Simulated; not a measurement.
Radius at which the density falls to 0.001 e/bohr^3 (bohr) across the periodic table, neutral atoms in their NIST ground configurations, period by period with the f blocks last; some elements are not shown. Calculated with a radial shooting solver on a logarithmic mesh with Libxc functionals: scalar-relativistic Kohn-Sham, r2SCAN, spin-polarised, spherical densities, finite nucleus; open shells are filled with parallel spins first (spin-orbit coupling, left out, can overturn this in heavy ions); meta-GGA in the generalised Kohn-Sham scheme; Fermi nuclear charge, rms radius of each element as measured or else 0.836 A^(1/3) + 0.57 fm.

He 2.53
Li 4.18  Be 4.15  B 3.90  C 3.63  N 3.38  O 3.25  F 3.09  Ne 2.94
Mg 4.55  Al 4.56  Si 4.42  P 4.21  S 4.05  Cl 3.88  Ar 3.72
K 4.46  Ca 5.13  Sc 5.00  Ti 4.88  V 4.77  Cr 4.40  Mn 4.58  Fe 4.49  Co 4.40  Ni 4.32  Cu 4.09  Zn 4.19  Ga 4.41  Ge 4.43  As 4.33  Se 4.25  Br 4.13  Kr 4.01
Rb 4.57  Sr 5.31  Zr 5.11  Nb 4.75  Mo 4.62  Tc 4.78  Ru 4.46  Rh 4.39  Pd 4.05  Ag 4.25  Cd 4.39  In 4.64  Sn 4.71  Sb 4.65  Te 4.59  I 4.50  Xe 4.39
Cs 4.74  Ba 5.56  Lu 5.09  Hf 5.00  Ta 4.89  W 4.79  Re 4.70  Os 4.61  Ir 4.52  Pt 4.32  Au 4.25  Hg 4.29  Tl 4.59  Pb 4.73  Bi 4.73  Po 4.71  At 4.64  Rn 4.55
Fr 4.92  Ra 5.55  Lr 5.33  Rf 4.98  Db 4.89  Sg 4.78  Bh 4.69  Hs 4.61
La 5.53  Ce 5.48  Pr 5.45  Pm 5.37  Sm 5.34  Eu 5.31  Gd 5.28  Dy 5.21  Ho 5.18  Er 5.15  Tm 5.12  Yb 5.09
Ac 5.58  Th 5.48  Pa 5.45  U 5.40  Np 5.35  Pu 5.28  Am 5.24  Cm 5.24  Bk 5.17  Cf 5.13  Es 5.09  Fm 5.06  Md 5.03  No 4.99

Run times: 103 timed runs behind this took 0.07 to 3.5 s of wall time each (median 0.21 s), on one thread (processor not recorded).
